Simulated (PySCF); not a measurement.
## Po(2+) (polonium, charge +2) across methods

[Xe] 4f14 5d10 6s1 6p3, high-spin 5S determinant (an excited configuration). Calculation: PySCF 2.14, in aug-cc-pVTZ-PP with ECP60MDF (6s5p4d2f, 55 functions); scalar relativity through the core potential.

| method | E (hartree) | mean ε 5d β (eV) | mean ε 6s α (eV) | mean ε 6p α (eV) | Σ⟨r²⟩ (bohr²) | ⟨S²⟩ |
| --- | --- | --- | --- | --- | --- | --- |
| PBEsol | -236.2316 | -52.097 | -36.137 | -23.184 | 47.05 | 6.002 |
| r2SCAN | -236.5751 | -53.021 | -36.975 | -23.640 | 46.89 | 6.005 |
| PW91 | -236.5499 | -52.280 | -36.119 | -23.202 | 47.08 | 6.002 |
| BHandHLYP | -236.3622 | -57.383 | -40.020 | -25.379 | 47.07 | 6.002 |
| PBE | -236.4645 | -52.203 | -36.050 | -23.142 | 47.09 | 6.002 |
| PBE0 | -236.4647 | -54.847 | -38.249 | -24.445 | 47.02 | 6.003 |
| BP86 | -236.5874 | -52.316 | -36.122 | -23.221 | 47.02 | 6.002 |
| UHF | -235.52667 | -61.574 | -43.838 | -27.676 | 47.33 | 6.006 |
| LDA | -236.1082 | -52.246 | -36.257 | -23.247 | 47.16 | 6.001 |

Energies and moments cover only the electrons outside the core potential. Spin-orbit coupling, which splits the p, d and f shells strongly at this Z, is absent. Spin-orbit coupling is strong in this species (close to jj coupling), so the high-spin LS determinant is a model state, not a physical level.
